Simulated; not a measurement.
Geometry (Å), basis def2-TZVP:
```xyz
2

I      0.00000     0.00000    -0.99424
Br     0.00000     0.00000     1.50557
```

Output of a run of the program:

```
Functional definition: SVWN5
integrals: 0.03 GiB planned
743 factors; their error is unknown
mean field: 0.22 GiB planned
mean field evaluation 1: about -78039.8152 eV, gradient 1.4e1 eV
mean field evaluation 2: about -78039.6171 eV, gradient 1.2e1 eV
mean field evaluation 4: about -78040.0653 eV, gradient 5.6e-1 eV
mean field evaluation 8: about -78040.0371 eV, gradient 1.7e-1 eV
mean field evaluation 16: about -78040.0371 eV, gradient 1.6e-5 eV
mean field -78040.03708802 eV, -2867.9184655478 hartree, gradient 1.6e-5 eV, S^2 0.000000; 0 other end points of the search recorded, 0 dependent functions left out
the calculation of the forces begins
reference -78040.03711296 eV, -2867.9184664642 hartree; 30, 30 occupied and 68, 68 virtual orbitals, 743 factors
relax step   1: F+E_penalty+E_count = -78040.03708802 eV  Δ(F+E_penalty+E_count) = +0.000e0 eV  max|allowed force component| = 5.330e-1 eV/Å  Δτ_max = 0.0000 Å  (26 SCF iters, accepted)
these checks for a lower state are left out or cut short: starts, cluster_reference, orbital_swaps, neighbouring_geometries, increment
integrals: 0.03 GiB planned
743 factors; their error is unknown
mean field: 0.22 GiB planned
mean field -78040.03955147 eV, -2867.9185560779 hartree, gradient 2.1e-5 eV, S^2 0.000000; 0 other end points of the search recorded, 0 dependent functions left out
the calculation of the forces begins
reference -78040.03957635 eV, -2867.9185569920 hartree; 30, 30 occupied and 68, 68 virtual orbitals, 743 factors
relax step   2: F+E_penalty+E_count = -78040.03955147 eV  Δ(F+E_penalty+E_count) = -2.463e-3 eV  max|allowed force component| = 5.290e-1 eV/Å  Δτ_max = 0.0390 Å  (29 SCF iters, accepted)
these checks for a lower state are left out or cut short: starts, cluster_reference, orbital_swaps, neighbouring_geometries, increment
integrals: 0.03 GiB planned
743 factors; their error is unknown
mean field: 0.22 GiB planned
mean field evaluation 32: about -78040.0487 eV, gradient 2.0e-5 eV
mean field -78040.04872879 eV, -2867.9188933382 hartree, gradient 2.0e-5 eV, S^2 0.000000; 0 other end points of the search recorded, 0 dependent functions left out
the calculation of the forces begins
reference -78040.04875369 eV, -2867.9188942532 hartree; 30, 30 occupied and 68, 68 virtual orbitals, 743 factors
relax step   3: F+E_penalty+E_count = -78040.04872879 eV  Δ(F+E_penalty+E_count) = -9.177e-3 eV  max|allowed force component| = 3.316e-3 eV/Å  Δτ_max = 0.0177 Å  (29 SCF iters, accepted)
these checks for a lower state are left out or cut short: starts, cluster_reference, orbital_swaps, neighbouring_geometries, increment
integrals: 0.03 GiB planned
743 factors; their error is unknown
mean field: 0.22 GiB planned
mean field -78040.04872919 eV, -2867.9188933528 hartree, gradient 2.1e-5 eV, S^2 0.000000; 0 other end points of the search recorded, 0 dependent functions left out
the calculation of the forces begins
reference -78040.04875409 eV, -2867.9188942679 hartree; 30, 30 occupied and 68, 68 virtual orbitals, 743 factors
relax step   4: F+E_penalty+E_count = -78040.04872919 eV  Δ(F+E_penalty+E_count) = -3.992e-7 eV  max|allowed force component| = 6.097e-6 eV/Å  Δτ_max = 0.0001 Å  (30 SCF iters, accepted)
integrals: 0.03 GiB planned
743 factors; their error is unknown
mean field: 0.22 GiB planned
mean field -78040.04872919 eV, -2867.9188933528 hartree, gradient 2.1e-5 eV, S^2 0.000000; 1 other end points of the search recorded, 0 dependent functions left out
the calculation of the forces begins
reference -78040.04875409 eV, -2867.9188942679 hartree; 30, 30 occupied and 68, 68 virtual orbitals, 743 factors
Total energy: -78040.04875409 eV, -2867.9188942679 hartree
Atom 0 at    -0.000000    -0.000000    -0.973048 Å, force    -0.000000    -0.000000    -0.000006 eV/Å
Atom 1 at     0.000000     0.000000     1.484372 Å, force     0.000000     0.000000     0.000006 eV/Å
Dipole moment:    -0.000000     0.000000    -0.137281 e Å
```

Question: Write an input that produces this run.

Answer: One answer among several that fit: 
Input:
```yaml
crystal:
  periodic: [false, false, false]
  atoms:
    - {symbol: I, position_ang: [-0.00000000, -0.00000000, -0.99424154]}
    - {symbol: Br, position_ang: [0.00000000, 0.00000000, 1.50556576]}
basis:
  gaussian:
    orbitals: def2-TZVP
hamiltonian:
  xc: {name: SVWN5}
relax: {f_tol: 0.003, max_steps: 100}
```
